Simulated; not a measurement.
Reactions of GeH8N2Si (`N[SiH2][GeH2][NH2]`).

Program: an electronic-structure code. Geometries: PBE0-D4/def2-TZVP. ΔE: electronic, gas phase. CBS: MP2 limit from def2 TZ/QZ plus the TZ coupled-cluster correction, frozen cores. This one scheme is used for every species. For Ge outer-core shells are correlated without core-valence functions, which leaves a few kJ/mol of doubt a bond. Scalar relativity is left out up to krypton. One conformer a species, not always the lowest.

(1) Order these by ΔE at CCSD(T)/CBS, lowest first. (Estimate.)
A. `N[SiH2][GeH2][NH2]` + `OCCO` → `[NH2][GeH2][CH2]O` + `N[SiH2]CO`
B. `N[SiH2][GeH2][NH2]` + `BCOC` → `CO[SiH2]N` + `B[CH2][GeH2][NH2]`
C. `N[SiH2][GeH2][NH2]` + H–F → `[NH2][GeH2][SiH2]F` + NH₃
D. `N[SiH2][GeH2][NH2]` → `[NH2][GeH2][NH2]` + `[SiH2]`
E. `N[SiH2][GeH2][NH2]` + `N[Si@H](F)S[Si@@H](N)O` → `N[SiH2]S[SiH](N)F` + `[NH2][GeH2][SiH](N)O`
F. `N[SiH2][GeH2][NH2]` → `[NH2][GeH]` + `N[SiH3]`
G. `N[SiH2][GeH2][NH2]` + `[SiH3][CH2][GeH2][SH]` → `N[SiH2][GeH2][SH]` + `[NH2][GeH2][CH2][SiH3]`
H. `N[SiH2][GeH2][NH2]` + `FCS` → `[NH2][GeH2][S]CF` + `N[SiH3]`

Largest T1 diagnostic: 0.015, for `[NH2][GeH]`.

Results:

(1) B (-2.09 eV), C (-0.82 eV), H (-0.54 eV), G (-0.08 eV), E (+0.07 eV), A (+0.18 eV), F (+0.90 eV), D (+2.82 eV).

Wall-clock times of runs on species here: PBE0-D4/def2-TZVP vibrational analysis (10 runs), 0.9 s to 3.1 min each. They ran on 2 to 4 threads of various AMD EPYC, Arm Neoverse and Intel Xeon processors (where recorded). Some shared hosts; development build.
